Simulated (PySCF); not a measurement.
C4H11O (cation, charge +1), SMILES CC(C)(C)[OH2+], singlet (GFN2-xTB optimised geometry):

```
16

C      0.641     0.824     0.000
C      0.148     0.082     1.221
C      0.490    -1.390     1.209
C      0.492     0.768     2.523
O     -1.407     0.107     1.182
H      1.728     0.824     0.000
H      0.318     1.864     0.000
H      0.318     0.346    -0.923
H      0.011    -1.906     2.037
H      1.564    -1.512     1.319
H      0.199    -1.864     0.274
H      0.011     0.271     3.361
H      0.204     1.817     2.513
H      1.565     0.724     2.682
H     -1.726     1.032     1.214
H     -1.728    -0.343     0.373
```

Level of theory: CAM-B3LYP/def2-TZVP (PySCF).

Problem. What are the frontier orbital energies?

Solution. HOMO-2 -16.88 eV, HOMO-1 -16.44 eV, HOMO -16.30 eV, LUMO -4.42 eV, LUMO+1 -2.62 eV.

On the same geometry PBE/def2-TZVP (PySCF) gives HOMO-2 -13.87 eV, HOMO-1 -13.53 eV, HOMO -13.38 eV, LUMO -6.23 eV, LUMO+1 -4.79 eV.

Meta-Löwdin charges at CAM-B3LYP/def2-TZVP: C1 -0.36, C2 0.28, C3 -0.35, C4 -0.35, O5 -0.33, H6 0.16, H7 0.13, H8 0.13, H9 0.14, H10 0.16, H11 0.13, H12 0.14, H13 0.13, H14 0.16, H15 0.41, H16 0.41.
